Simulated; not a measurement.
CH$_{5}$AlOSi, SMILES `[AlH2][CH]1O[SiH2]1`. The species carries charge 0 and has multiplicity 1. Geometry: relaxed with PBE0-D4/def2-TZVP.

```xyz
9

Al   -0.400    1.178    1.245
C    -0.697   -0.237   -0.042
O    -0.067   -1.577    0.194
Si    0.711   -0.817   -1.051
H     0.774    1.032    2.299
H    -1.273    2.498    1.123
H    -1.654   -0.339   -0.560
H     2.098   -0.371   -0.800
H     0.508   -1.365   -2.408
```

Task: What is the dipole moment at PBE/def2-TZVPP? (An estimate is asked.)

Result: The calculation gave: 1.57 D, with components (0.22, 0.49, -1.47) D in this frame, pointing from negative to positive charge.

Task: And with r2SCAN, B3LYP, ωB97M-V? (Best estimate.)

Result: Computed: r2SCAN 1.63 D, B3LYP 1.75 D, ωB97M-V 1.77 D.

Task: Give the Mulliken charges with PBE, r2SCAN, ωB97M-V in def2-TZVPP. (An estimate is asked.)

Result: The calculation gave: 
```tsv
atom	PBE	r2SCAN	ωB97M-V
Al1	0.34	0.49	0.39
C2	-0.11	-0.18	-0.23
O3	-0.33	-0.40	-0.39
Si4	0.35	0.47	0.38
H5	-0.11	-0.15	-0.11
H6	-0.12	-0.16	-0.11
H7	0.09	0.07	0.11
H8	-0.05	-0.06	-0.02
H9	-0.05	-0.07	-0.02
```

B3LYP here is the variant with VWN-RPA as its local correlation; programs differ in this.

Wall-clock times of runs on this molecule (9 atoms): PBE0-D4/def2-TZVPP single point, 3.8 s; B97M-V/def2-TZVPP single point, 13 s; wB97M-V/def2-TZVPP single point, 15 s; PBE0-D4/def2-TZVP relaxation, 43 s; PBE0-D4/def2-TZVP vibrational analysis, 2.5 min. They ran on 2 threads of Arm Neoverse V1. The hosts were shared, so the times are rough. The program was a development build.
